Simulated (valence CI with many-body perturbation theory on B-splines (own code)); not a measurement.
**Hyperfine factors and g values of Th L**

Calculated by valence CI with perturbative core correlation (CI+MBPT): five valence electrons over a frozen Dirac-Fock core [Kr], radial functions for each j: 7 s, 7 p, 8 d, 6 f, 4 g, 1 h, with the one-electron correlation potential Σ1 (screened to all orders), the two-electron term Σ2, the three-electron term Σ3, Breit, model QED; selected single and double excitations, second order for the rest, scaled by the run's own slope (own B-spline code, finite nucleus).

No measured spectrum was set against this ion. As an estimate, large intervals hold to a few tenths of a per cent, small ones and those within an open d or f shell to about a per cent. Excitations out of the core, of the other parity, are not computed and may begin above about 177 eV (a cautious bound); beyond it only levels of the ground parity were kept, without lifetimes.

A/g_I is the dipole constant over the nuclear g factor μ/I (μ in nuclear magnetons, uniformly magnetised nucleus), B/Q the quadrupole constant per barn. Both hold the static response of the core; the bare values leave it out. Large factors of s and p1/2 electrons are usually good to 5 to 10 %; those of open d and f shells near neutrality can be off by tens of per cent, and small factors of p3/2, d and f electrons come from cancelling terms and can be off by a factor of two or in sign, in half-filled shells by more. B is blank for J = 1/2, where it vanishes, and for nearly pure S terms. Energies count from the lowest level.

Levels are named by their leading jj configuration (3d3/2^4 stands for four electrons in 3d with j = 3/2), which in mixed levels can hold well under half, so a name can repeat and another be missing. Letters in brackets count levels of one name in rising energy.

| Level | E (cm⁻¹) | g | A/g_I (MHz) | A/g_I bare | B/Q (MHz/b) | B/Q bare |
| --- | --- | --- | --- | --- | --- | --- |
| (4d3/2^4 4d5/2) J=5/2 | 0 | 1.251 | 20300 | 21300 | 43500 | 41900 |
| (4d3/2^3 4d5/2^2) J=5/2 [a] | 355260 | 1.330 | 10900 | 12300 | 14400 | 13800 |
| (4d3/2^3 4d5/2^2) J=7/2 [a] | 402920 | 1.170 | 23500 | 24100 | 50600 | 48900 |
| (4d3/2^3 4d5/2^2) J=3/2 [a] | 409810 | 1.132 | 31500 | 31900 | 38800 | 37500 |
| (4d3/2^3 4d5/2^2) J=11/2 | 412980 | 1.096 | 31800 | 32000 | -5010 | -5190 |
| (4d3/2^3 4d5/2^2) J=9/2 | 432910 | 1.132 | 28000 | 28400 | 48300 | 46600 |
| (4d3/2^3 4d5/2^2) J=5/2 [b] | 447970 | 1.125 | 29200 | 29600 | -4210 | -4010 |
| (4d3/2^3 4d5/2^2) J=1/2 | 464390 | 1.740 | -19500 | -16000 |  |  |
| (4d3/2^3 4d5/2^2) J=7/2 [b] | 464700 | 1.063 | 35300 | 35300 | -56200 | -54300 |
| (4d3/2^3 4d5/2^2) J=3/2 [b] | 538880 | 0.804 | 56700 | 55400 | -52900 | -51200 |
| (4d3/2^2 4d5/2^3) J=5/2 [a] | 752880 | 1.334 | 6870 | 8200 | 2120 | 2070 |
| (4d3/2^2 4d5/2^3) J=7/2 [a] | 790560 | 1.212 | 20100 | 20800 | -1400 | -1360 |
| (4d3/2^2 4d5/2^3) J=11/2 | 796550 | 1.095 | 30800 | 31000 | 565 | 568 |
| (4d3/2^2 4d5/2^3) J=9/2 [a] | 802620 | 1.144 | 26300 | 26700 | -3490 | -3390 |
| (4d3/2^2 4d5/2^3) J=1/2 [a] | 818610 | 0.428 | 94700 | 91600 |  |  |
| (4d3/2^2 4d5/2^3) J=13/2 | 821250 | 1.070 | 33400 | 33500 | -16.6 | 3.79 |
| (4d3/2^2 4d5/2^3) J=3/2 [a] | 827260 | 1.163 | 25400 | 25900 | 469 | 420 |
| (4d3/2^2 4d5/2^3) J=5/2 [b] | 830550 | 1.020 | 37900 | 37600 | -3640 | -3490 |
| (4d3/2^2 4d5/2^3) J=9/2 [b] | 855930 | 1.105 | 30100 | 30300 | 864 | 839 |
| (4d3/2^2 4d5/2^3) J=7/2 [b] | 864240 | 0.985 | 41400 | 41100 | -1770 | -1710 |
| (4d3/2^2 4d5/2^3) J=5/2 [c] | 870070 | 1.053 | 34800 | 34700 | 3120 | 2980 |
| (4d3/2^2 4d5/2^3) J=3/2 [b] | 870710 | 0.865 | 52100 | 51100 | 3240 | 3190 |
| (4d3/2^2 4d5/2^3) J=1/2 [b] | 896320 | 1.745 | -27400 | -24000 |  |  |
| (4d3/2^2 4d5/2^3) J=7/2 [c] | 900080 | 1.031 | 37300 | 37200 | 1600 | 1540 |
| (4d3/2^2 4d5/2^3) J=9/2 [c] | 934790 | 1.104 | 30200 | 30400 | 10400 | 10100 |
| (4d3/2^2 4d5/2^3) J=3/2 [c] | 990900 | 1.182 | 23400 | 24000 | -8720 | -8480 |
| (4d3/2^2 4d5/2^3) J=5/2 [d] | 1010600 | 1.179 | 23300 | 23900 | 7740 | 7520 |
| (4d3/2 4d5/2^4) J=5/2 [a] | 1196800 | 1.256 | 13000 | 13900 | -17400 | -16600 |
| (4d3/2 4d5/2^4) J=7/2 [a] | 1236200 | 1.183 | 22900 | 23500 | -55100 | -53300 |
| (4d3/2 4d5/2^4) J=3/2 [a] | 1246400 | 1.017 | 34300 | 34000 | -40100 | -38700 |
| (4d3/2 4d5/2^4) J=11/2 | 1246900 | 1.075 | 32300 | 32400 | 4690 | 4910 |
| (4d3/2 4d5/2^4) J=9/2 | 1271400 | 1.118 | 28400 | 28700 | -55900 | -54000 |
| (4d3/2 4d5/2^4) J=5/2 [b] | 1289100 | 1.110 | 29100 | 29300 | 8910 | 8590 |
| (4d3/2 4d5/2^4) J=7/2 [b] | 1302600 | 1.023 | 36600 | 36400 | 62300 | 60300 |
| (4d3/2 4d5/2^4) J=1/2 | 1325600 | 1.396 | -12200 | -10700 |  |  |
| (4d3/2 4d5/2^4) J=3/2 [b] | 1394700 | 0.853 | 55700 | 54600 | 59300 | 57400 |
| (4d5/2^5) J=5/2 | 1674600 | 1.162 | 22300 | 22800 | -54500 | -52500 |

(1) Take the isotope of mass number 229, with I = 5/2, μ = 0.46 μN and Q = 3.11 b. What is the hyperfine structure of (4d3/2^3 4d5/2^2) J=7/2 [a]?

Answers

(1) From the table A = 4330 MHz, B = 157000 MHz. Shifts from the centre of gravity in MHz: F = 1: 35400, F = 2: -802, F = 3: -38300, F = 4: -56800, F = 5: -29600, F = 6: 77100.

Run time: the run behind this took 7 min on one thread of Intel Xeon at 2.3 GHz. The host was shared with other jobs.
